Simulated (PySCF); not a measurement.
Predicted microwave data (PySCF, PBE0-D3(BJ)/def2-SVP geometry optimisation, gas phase) for one isomer of C3H9PSi:

```
Rotational constants : A = 7110, B = 1492, C = 1335 MHz
Dipole components    : |μa| = 1.11 D, |μb| = 0.14 D, |μc| = 0.49 D
Inertial defect      : -31.17 u·Å²
κ                    : -0.95
```

Question: Which structure is it? (One computed conformer of each.)
A. `[PH2:1][SiH2:2][CH:3]1[CH2:4][CH2:5]1` with H–P1–Si2–C3 -73° and -167°, P1–Si2–C3–C4 153°
B. `[CH3:1][Si:2]1([PH2:3])[CH2:4][CH2:5]1` with C1–Si2–P3–H -48° and 46°

Answer: A. It is P[SiH2]C1CC1, a near-prolate asymmetric top, point group C1. The candidates at the same level (rigid rotor, commonest isotopes):

```csv
SMILES,A (MHz),B (MHz),C (MHz),μa (D),μb (D),μc (D),Δ (u·Å²),point group,rotor
C[Si]1(P)CC1,3852,2303,1675,0.54,1.50,0.01,-48.83,–,asymmetric top
P[SiH2]C1CC1,7110,1492,1335,1.11,0.14,0.49,-31.17,C1,near-prolate asymmetric top
```

`C[Si]1(P)CC1` has B 54 % too high. No structure here is proved a minimum.

Of two timed runs behind this (PBE0-D3(BJ)/def2-SVP geometry optimisation; inputs of 14 atoms), the shorter took 21 s of wall time and the longer 86 s, on one thread of Arm Neoverse N1 or Arm Neoverse V2. The hosts were shared with other jobs.
